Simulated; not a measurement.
U30+, 62 electrons, occupied as [Kr] 4d10 4f14 5s2 (the NIST ground configuration). All-electron calculation, scalar-relativistic Kohn-Sham, PBE, spin-unpolarised, spherical densities, point nucleus. Program: a radial shooting solver on a logarithmic mesh with Libxc functionals.

Unscreened Slater integrals over Kohn-Sham orbitals (hartree).

F0(5s,5s): 1.4624
F0(5s,4f): 1.7498
G3(5s,4f): 0.20662
F0(5s,4d): 1.7412
G2(5s,4d): 0.20999
F0(5s,4p): 1.7513
G1(5s,4p): 0.17268
F0(4f,4f): 2.6585
F2(4f,4f): 1.3855
F4(4f,4f): 0.89816
F6(4f,4f): 0.65515
F0(4f,4d): 2.5881
F2(4f,4d): 1.2923
F4(4f,4d): 0.83916
G1(4f,4d): 1.3996
G3(4f,4d): 0.93841
G5(4f,4d): 0.68129
F0(4f,4p): 2.6257
F2(4f,4p): 1.3307
G2(4f,4p): 1.1073
G4(4f,4p): 0.79581
F0(4d,4d): 2.5590
F2(4d,4d): 1.3069
F4(4d,4d): 0.88410
F0(4d,4p): 2.5919
F2(4d,4p): 1.3325
G1(4d,4p): 1.6765
G3(4d,4p): 1.0637
F0(4p,4p): 2.6315
F2(4p,4p): 1.3742

The run behind this took 0.14 s of wall time on one thread (processor not recorded).
